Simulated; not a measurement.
Reactions of Cl$_{3}$FH$_{2}$Si$_{2}$ (`F[Si](Cl)(Cl)[SiH2]Cl`).

Calculated with an electronic-structure code (gas phase, PBE0-D4/def2-TZVP geometries, no zero-point term in ΔE). CBS: MP2 limit from def2 TZ/QZ plus the TZ coupled-cluster correction, frozen cores. This one scheme is used for every species, atoms too. DFT in def2-TZVPP. No spin–orbit coupling; open shells (•) take unrestricted orbitals. Spin–orbit coupling would lower the free atoms: a little for Cl. Elements past krypton have def2 core potentials. For Br, Sn outer-core shells are correlated without core-valence functions, so the limit isn't a true one: a few kJ/mol of doubt a bond, and 10 to 20 or more in all where bonds break to atoms. Scalar relativity is left out up to krypton. Each species was taken in one conformer, which may not be the lowest.

```
                                                                                 reaction  B2PLYP (kcal/mol)  r2SCAN-D4 (kcal/mol)  PBE-D4 (kcal/mol)  ωB97M-V (kcal/mol)
                            `F[Si](Cl)(Cl)[SiH2]Cl` + HBr → `Cl[SiH2]Br` + `F[SiH](Cl)Cl`              -25.1                 -23.4              -20.0               -24.9
                             `F[Si](Cl)(Cl)[SiH2]Cl` + H–F → `F[Si](F)(Cl)[SiH2]Cl` + HCl              -12.2                 -11.2               -8.9               -11.1
                               `F[Si](Cl)(Cl)[SiH2]Cl` + H₂ → `F[Si]([SiH3])(Cl)Cl` + HCl               15.0                  16.8               16.0                15.9
                                   `F[Si](Cl)(Cl)[SiH2]Cl` → Cl• + `F[Si]([SiH2])(Cl)Cl`•              103.7                 104.7              106.0               108.7
                                     `F[Si](Cl)(Cl)[SiH2]Cl` → `F[SiH](Cl)Cl` + `[SiH]Cl`               41.9                  49.2               47.0                42.3
                                       `F[Si](Cl)(Cl)[SiH2]Cl` → `F[Si]Cl` + `Cl[SiH2]Cl`               30.1                  37.7               34.5                30.2
                                       `F[Si](Cl)(Cl)[SiH2]Cl` → `Cl[Si]Cl` + `F[SiH2]Cl`               30.0                  37.4               34.5                30.9
                                   `F[Si](Cl)(Cl)[SiH2]Cl` → `F[Si](Cl)(Cl)Cl` + `[SiH2]`               53.6                  60.1               58.7                52.7
               `F[Si](Cl)(Cl)[SiH2]Cl` + `C[SiH2]O` → `C[SiH2]O[SiH2]Cl` + `F[SiH](Cl)Cl`              -33.0                 -30.6              -25.1               -32.5
`F[Si](Cl)(Cl)[SiH2]Cl` + `C#[C][SnH2][CH3]` → `[CH3][SnH2][SiH2]Cl` + `C#C[Si](F)(Cl)Cl`              -11.6                 -12.2              -11.1               -11.7
```

Give the CCSD(T)/CBS values in the same order. (Estimate.)

The program gave: -24.7, -10.4, 15.9, 108.1, 44.6, 33.7, 33.7, 54.9, -32.2, -11.4 kcal/mol.

Largest T1 diagnostic: 0.014, for `[SiH2]`.

Wall times of runs on species here (2 to 12 atoms): PBE-D4/def2-TZVPP single point (22 runs), 0.1 to 5.5 s each; PBE0-D4/def2-TZVPP single point (22 runs), 0.05 to 7.5 s each; B97M-V/def2-TZVPP single point (20 runs), 0.15 to 20 s each; wB97M-V/def2-TZVPP single point (22 runs), 0.15 to 25 s each; CCSD(T)/def2-TZVPP single point (22 runs), 0.1 s to 6.5 min each; PBE0-D4/def2-TZVP vibrational analysis (20 runs), 0.15 s to 5.6 min each. They ran on 2 to 4 threads of various AMD EPYC, Arm Neoverse and Intel Xeon processors (where recorded). Some hosts were shared, so the times are rough. The program was a development build.
